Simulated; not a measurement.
Reaction (isomerisation): `SC1CBC1` → `CB(C)C=S`

Computed with an electronic-structure code on PBE0-D4/def2-TZVP structures; ΔE is electronic, products minus reactants. CBS: MP2 limit from def2 TZ/QZ plus the TZ coupled-cluster correction, frozen cores. DFT in def2-TZVPP. One conformer a species, not always the lowest.

`SC1CBC1`:

Z-matrix (Å, degrees):
```
C
C 1 1.546
S 1 1.811 2 113.9
C 1 1.546 2 92.7 3 -124.4
H 1 1.091 2 110.1 3 122.3
B 2 1.573 1 85.5 3 142.3
H 2 1.099 1 109.8 3 34.0
H 2 1.090 1 119.0 3 -91.1
H 3 1.344 1 97.6 2 -176.3
H 4 1.098 1 109.6 2 91.3
H 4 1.091 1 118.8 2 -143.9
H 6 1.195 2 134.2 1 156.4
```

`CB(C)C=S`:

Z-matrix (Å, degrees):
```
C
B 1 1.567
H 1 1.099 2 105.8
H 1 1.092 2 114.6 3 -116.6
H 1 1.092 2 113.0 3 116.5
C 2 1.564 1 122.0 3 -94.0
C 2 1.552 1 118.1 3 84.5
H 6 1.091 2 113.9 1 151.8
H 6 1.100 2 106.6 1 -90.8
H 6 1.093 2 113.0 1 25.7
S 7 1.620 2 114.7 1 -91.5
H 7 1.094 2 125.1 1 86.1
```

```
         level  ΔE (kcal/mol)
     r2SCAN-D4          -20.4
       PBE0-D4          -16.2
        r2SCAN          -20.4
 HF/def2-TZVPP          -20.5
MP2/def2-TZVPP          -18.1
 HF/def2-QZVPP          -20.5
 MP2/CBS(def2)          -17.5
CCSD/CBS(def2)          -18.4
```

Problem. What does CCSD(T)/CBS give? (Estimate.)

Solution. Computed: -19.3 kcal/mol. The listed levels differ from it by -1.1, 3.1, -1.1, -1.2, 1.2, -1.2, 1.8, 0.9 kcal/mol.

Largest T1 diagnostic among the species: 0.016.

From PBE to PBE0 (25 % exact exchange), in def2-TZVPP and without D4, ΔE moves by +3.1 kcal/mol.

CCSD(T)/CBS has its own doubt, a few kJ/mol and more with outer-core shells, so smaller differences from it don't rank the levels.

Wall-clock times of runs on species here (12 atoms): PBE0-D4/def2-TZVPP single point (2 runs), 1.6 to 3.1 s each; r2SCAN-D4/def2-TZVPP single point (2 runs), 2 to 4.9 s each; MP2/def2-QZVPP single point (2 runs), 18 to 29 s each; CCSD(T)/def2-TZVPP single point (2 runs), 56 s to 2.8 min each; PBE0-D4/def2-TZVP relaxation (2 runs), 13 s to 3.9 min each. They ran on 4 threads of Arm Neoverse V1 or Intel Xeon Platinum 8581C. The hosts were shared, so the times are rough. The program was a development build.
